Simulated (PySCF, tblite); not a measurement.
The geometries are computed with GFN2-xTB (gas phase). One conformer each, none proved a minimum here. Atom numbers follow the mapped SMILES.

**Question.** Rank these C–Si bonds from shortest to longest.
A. C1–Si2 in `[CH3:1][SiH2:2][N:3]([SiH2:4][NH2:5])[SiH2:6][O:7][SiH3:8]` with C1–Si2–N3–Si4 64°, Si2–N3–Si4–N5 -126°, N3–Si4–N5–H -43° and -177°, Si2–N3–Si6–O7 -176°, N3–Si6–O7–Si8 90°
B. C2–Si3 in `[N:1]#[C:2][SiH3:3]`
C. C4–Si5 in `[CH:1]#[C:2][C:3]#[C:4][SiH2:5][N:6]([CH3:7])[CH:8]=[O:9]` with C4–Si5–N6–C7 0°, Si5–N6–C8–O9 0°

**Answer.** C (1.849 Å), B (1.867 Å), A (1.894 Å).

- 1.849 Å: drawn single, alkyne carbon to SiH2 silicon
- 1.867 Å: drawn single, cyano carbon to SiH3 silicon
- 1.894 Å: drawn single, Si-methyl carbon to SiH2 silicon

**Question.** Order the C–N distances, shortest first.
A. C6–N7 in `[CH3:1][CH2:2][C:3]([CH3:4])([CH3:5])[C:6]1=[N:7][CH2:8]1` with C1–C2–C3–C4 -59°, C2–C3–C6–N7 -126°
B. N7–C8 in `[CH2:1]=[CH:2][C@@H:3]([CH3:4])[CH:5]1[CH2:6][NH:7][CH2:8]1` with C1–C2–C3–C4 119°, C2–C3–C5–C6 169°, C3–C5–C6–N7 -132°, C5–C6–N7–C8 14°, C6–N7–C8–C5 -14°, C3–C5–C8–N7 133°
C. C6–N7 in `[CH2:1]1[CH2:2][CH:3]2[CH2:4][CH2:5][CH2:6][N:7]2[CH2:8]1` with C8–C1–C2–C3 -38°, C1–C2–C3–C4 141°, C2–C3–C4–C5 -99°, C3–C4–C5–C6 -33°
D. N1–C2 in `[N:1]#[C:2][SiH3:3]`
E. N6–C8 in `[CH:1]#[C:2][C:3]#[C:4][SiH2:5][N:6]([CH3:7])[CH:8]=[O:9]` with C4–Si5–N6–C7 0°, Si5–N6–C8–O9 0°

**Answer.** D (1.145 Å), A (1.255 Å), E (1.325 Å), C (1.453 Å), B (1.465 Å).

- 1.145 Å: drawn triple, cyano nitrogen to cyano carbon
- 1.255 Å: drawn double, C=N carbon to C=N nitrogen, in a 3-membered ring
- 1.325 Å: drawn single, amide nitrogen to amide carbonyl carbon
- 1.453 Å: drawn single, sp3 carbon bound to nitrogen to tertiary amine nitrogen, in a 5-membered ring
- 1.465 Å: drawn single, secondary amine nitrogen to sp3 carbon bound to nitrogen, in a 4-membered ring

**Question.** Order the C–C distances, shortest first.
A. C2–C7 in `[CH3:1][C@@H:2]1[CH2:3][C@@H:4]2[CH2:5][CH2:6][C@H:7]1[NH:8]2`
B. C2–C3 in `[CH:1]#[C:2][C:3]#[C:4][SiH2:5][N:6]([CH3:7])[CH:8]=[O:9]` with C4–Si5–N6–C7 0°, Si5–N6–C8–O9 0°
C. C3–C4 in `[CH3:1][O:2][C@@:3]1([CH3:4])[CH2:5][O:6][Si@H:7]([Cl:8])[O:9]1` with C1–O2–C3–C4 63°, O2–C3–C5–O6 105°, C3–C5–O6–Si7 -1°, C5–O6–Si7–Cl8 126°, O6–Si7–O9–C3 -19°
D. C2–C3 in `[CH2:1]=[CH:2][C@@H:3]([CH3:4])[CH:5]1[CH2:6][NH:7][CH2:8]1` with C1–C2–C3–C4 119°, C2–C3–C5–C6 169°, C3–C5–C6–N7 -132°, C5–C6–N7–C8 14°, C6–N7–C8–C5 -14°, C3–C5–C8–N7 133°

**Answer.** B (1.358 Å), D (1.499 Å), C (1.526 Å), A (1.541 Å).

- 1.358 Å: drawn single, both ends alkyne carbon
- 1.499 Å: drawn single, alkene CH carbon to allylic carbon
- 1.526 Å: drawn single, sp3 carbon bearing two oxygens to methyl carbon
- 1.541 Å: drawn single, sp3 CH carbon to sp3 carbon bound to nitrogen, in a 5-membered ring

**Question.** Order these C–N–C angles, narrowest first.
A. C6–N7–C8 in `[CH3:1][CH2:2][C:3]([CH3:4])([CH3:5])[C:6]1=[N:7][CH2:8]1` with C1–C2–C3–C4 -59°, C2–C3–C6–N7 -126°
B. C4–N8–C7 in `[CH3:1][C@@H:2]1[CH2:3][C@@H:4]2[CH2:5][CH2:6][C@H:7]1[NH:8]2`
C. C7–N6–C8 in `[CH:1]#[C:2][C:3]#[C:4][SiH2:5][N:6]([CH3:7])[CH:8]=[O:9]` with C4–Si5–N6–C7 0°, Si5–N6–C8–O9 0°
D. C6–N7–C8 in `[CH2:1]=[CH:2][C@@H:3]([CH3:4])[CH:5]1[CH2:6][NH:7][CH2:8]1` with C1–C2–C3–C4 119°, C2–C3–C5–C6 169°, C3–C5–C6–N7 -132°, C5–C6–N7–C8 14°, C6–N7–C8–C5 -14°, C3–C5–C8–N7 133°
E. C6–N7–C8 in `[CH2:1]1[CH2:2][CH:3]2[CH2:4][CH2:5][CH2:6][N:7]2[CH2:8]1` with C8–C1–C2–C3 -38°, C1–C2–C3–C4 141°, C2–C3–C4–C5 -99°, C3–C4–C5–C6 -33°

**Answer.** A (63.0°), D (91.6°), B (95.7°), E (115.4°), C (123.6°).
